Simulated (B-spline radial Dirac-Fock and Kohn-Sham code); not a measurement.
# Elastic and transport cross sections of uranium for electrons

Method: relativistic (Dirac) partial waves in the static field of the Dirac-Fock atom with Furness-McCarthy exchange, without polarisation or absorption potentials. Computed with a radial B-spline solver. σ_tr1 and σ_tr2 weight the cross section with 1 − P₁ and 1 − P₂ of cos θ; "backward" is the share scattered beyond 90°.

```
energy (eV)  σ (a₀²)  σ_tr1 (a₀²)  σ_tr2 (a₀²)  σ/σ_tr1  backward (%)
        751     17.8         3.39         3.99     5.24           8.2
        795     17.3         3.27         3.76     5.29           8.0
        972     15.8         2.84         3.04     5.55           7.4
       1000     15.6         2.78         2.95     5.59           7.4
       1100     14.8         2.58         2.66     5.76           7.1
       1290     13.7         2.25         2.24     6.10           6.8
       1490     12.8         1.97         1.93     6.48           6.5
       1500     12.7         1.96         1.92     6.50           6.4
       2000     11.0         1.47         1.44     7.52           5.7
       2160     10.6         1.35         1.34     7.85           5.4
       2880     9.16        0.980         1.03     9.34           4.5
       3000     8.96        0.934        0.988     9.59           4.3
       4080        ?            ?            ?        ?             ?
       4140     7.55        0.632        0.733     11.9           3.2
       4360     7.34        0.593        0.698     12.4           3.0
       5000     6.80        0.498        0.612     13.7           2.6
       5120     6.72        0.483        0.598     13.9           2.6
       5360     6.55        0.455        0.571     14.4           2.4
```

Q: Fill in the row for 4.08 keV.

A: σ = 7.61 a₀², σ_tr1 = 0.644 a₀², σ_tr2 = 0.744 a₀², σ/σ_tr1 = 11.8, backward 3.2 %. The ratio σ/σ_tr1 is roughly the number of elastic collisions that randomise the direction.
